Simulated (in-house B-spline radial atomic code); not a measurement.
The outermost shell (largest non-relativistic mean radius) with and without relativity; Dirac values are averaged over j. Computed with an all-electron radial atomic-structure program (B-spline basis): non-relativistic Hartree-Fock and Dirac-Hartree-Fock, averages of the configuration (point nuclei without relativity, finite nuclei with it).

For ions that NIST doesn't list, the configuration is carried over from the isoelectronic series.

| ion | configuration | outermost shell | radius non-relativistic (bohr) | radius Dirac (bohr) | radius change (%) | level non-relativistic (eV) | level Dirac (eV) | spin-orbit splitting (eV) |
| --- | --- | --- | --- | --- | --- | --- | --- | --- |
| Si+ | [Ne] 3s2 3p1 | 3p | 2.4701 | 2.4702 | 0.0039453 | -15.942 | -15.931 | 0.037774 |
| Ni+ | [Ar] 3d9 | ? | ? | ? | ? | ? | ? | ? |
| As+ | [Ar] 3d10 4s2 4p2 | 4p | 2.339 | 2.3308 | -0.35189 | -17.684 | -17.682 | 0.32186 |
| Rb+ | [Ar] 3d10 4s2 4p6 | 4p | 1.7272 | 1.719 | -0.47507 | -27.445 | -27.475 | 0.98312 |
| Zr+ | [Kr] 4d2 5s1 | ? | ? | ? | ? | ? | ? | ? |
| In+ | [Kr] 4d10 5s2 | 5s | 2.6868 | 2.5828 | -3.8711 | -16.519 | -17.3 | - |
| Pr+ | [Xe] 4f3 6s1 | 6s | 4.5007 | 4.3134 | -4.1616 | -9.466 | -9.8834 | - |
| Bi+ | [Xe] 4f14 5d10 6s2 6p2 | 6p | 2.9073 | 2.8111 | -3.3081 | -14.879 | -15.128 | 2.3384 |
| Po+ | [Xe] 4f14 5d10 6s2 6p3 | ? | ? | ? | ? | ? | ? | ? |
| Am+ | [Rn] 5f7 7s1 | 7s | 4.5827 | 3.9513 | -13.779 | -9.318 | -10.883 | - |
| Bh+ | [Rn] 5f14 6d4 7s2 | 7s | 3.4868 | 2.7757 | -20.394 | -12.774 | -17.138 | - |
| Ts+ | [Rn] 5f14 6d10 7s2 7p4 | 7p | 2.8333 | 2.6422 | -6.7472 | -16.729 | -18.282 | 10.233 |

(1) Fill in the row of Ni+.

(2) Fill in the row of Zr+.

(3) Fill in the row of Po+.

Results:

(1) outermost shell: 3d; radius non-relativistic (bohr): 1.0329; radius Dirac (bohr): 1.0384; radius change (%): 0.53507; level non-relativistic (eV): -20.933; level Dirac (eV): -20.752; spin-orbit splitting (eV): 0.28089.

(2) outermost shell: 5s; radius non-relativistic (bohr): 3.668; radius Dirac (bohr): 3.5887; radius change (%): -2.164; level non-relativistic (eV): -11.737; level Dirac (eV): -12.033.

(3) outermost shell: 6p; radius non-relativistic (bohr): 2.7169; radius Dirac (bohr): 2.6278; radius change (%): -3.2804; level non-relativistic (eV): -16.544; level Dirac (eV): -16.853; spin-orbit splitting (eV): 2.9778.

Run times: 24 timed runs behind this needed 0.04 to 2.7 s of wall time each (median 0.49 s), on one thread (processor not recorded).
